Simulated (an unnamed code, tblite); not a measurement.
Removing an electron: (Me2Ga-mu-NH2)3 (C6H24Ga3N3). Charge 0, multiplicity 1. Geometry: PBE-D4/def2-SVP. The unnamed code, gas phase; energy differences of separate SCF runs; the oxidised species was run as a doublet alone.

```xyz
36

Ga   -1.3482   -0.3196    1.4398
C    -3.1952    0.3866    1.1956
C    -0.7952   -1.3327    3.0637
N    -0.0622    1.2297    1.1506
Ga    0.2960    1.8900   -0.7382
C    -1.4019    1.9303   -1.7795
C     1.5215    3.4582   -0.5904
N     1.3866    0.3297   -1.4588
Ga    1.1032   -1.5585   -0.7522
C     1.1828   -2.7964   -2.3156
C     2.2688   -1.7476    0.8523
N    -0.8438   -1.4431   -0.1791
H    -3.9410   -0.4336    1.2531
H    -3.4528    1.1118    1.9960
H    -3.3278    0.8992    0.2217
H    -1.4040   -2.2536    3.1847
H    -0.9495   -0.7235    3.9789
H     0.2707   -1.6357    3.0327
H     0.8388    1.0116    1.6017
H    -0.4229    2.0337    1.6865
H    -1.2238    2.3324   -2.7984
H    -2.1552    2.5853   -1.2958
H    -1.8648    0.9282   -1.8929
H     1.8555    3.8026   -1.5914
H     2.4298    3.2224    0.0031
H     1.0199    4.3193   -0.1013
H     2.3856    0.5523   -1.3372
H     1.2531    0.3129   -2.4808
H     0.9279   -3.8364   -2.0227
H     2.2017   -2.8232   -2.7554
H     0.4785   -2.4959   -3.1196
H     2.2048   -0.8774    1.5378
H     1.9999   -2.6481    1.4415
H     3.3313   -1.8579    0.5513
H    -1.1584   -2.4078    0.0058
H    -1.4097   -1.1451   -0.9876
```

The xTB rows come from tblite. Single mean-field runs in def2-TZVP are fitted with def2-universal-jkfit. HOMO above LUMO, or a gap near zero within one spin, warns that the state may not be the lowest or that an electron is smeared out.

| level | −HOMO (eV) | vertical IE (eV) | −LUMO (eV) | HOMO–LUMO gap (eV) | remarks |
| --- | --- | --- | --- | --- | --- |
| GFN1-xTB | 10.54 | 12.38 | 4.64 | 5.90 | – |
| GFN2-xTB | 10.08 | 11.98 | 4.38 | 5.70 | – |
| PBE-D4/def2-TZVP | 5.85 | 7.84 | 0.85 | 5.01 | gap within one spin near zero (+1 doublet) |
| B97M-V/def2-TZVP | 6.19 | 8.10 | 0.84 | 5.35 | gap within one spin near zero (+1 doublet) |
| PBE0-D4/def2-TZVP | 7.07 | 8.45 | 0.06 | 7.01 | – |

  Raw xTB energy differences between charge states are shifted by several eV; the methods need an empirical correction for them.

Wall time of the runs with 36 atoms in the input: PBE-D4/def2-TZVP single point in the unnamed code (2 runs), 6.5 to 8.5 s each on one NVIDIA H100 GPU, with 2 threads; PBE0-D4/def2-TZVP single point in the unnamed code (2 runs), 6 to 11 s each on one NVIDIA H100 GPU, with 2 threads; B97M-V/def2-TZVP single point in the unnamed code (2 runs), 8 to 16 s each on one NVIDIA H100 GPU, with 2 threads. They ran on 2 threads of AMD EPYC 7R13, plus one NVIDIA H100 GPU. The hosts and some GPUs were shared, so the times are rough. The unnamed code was a development build.
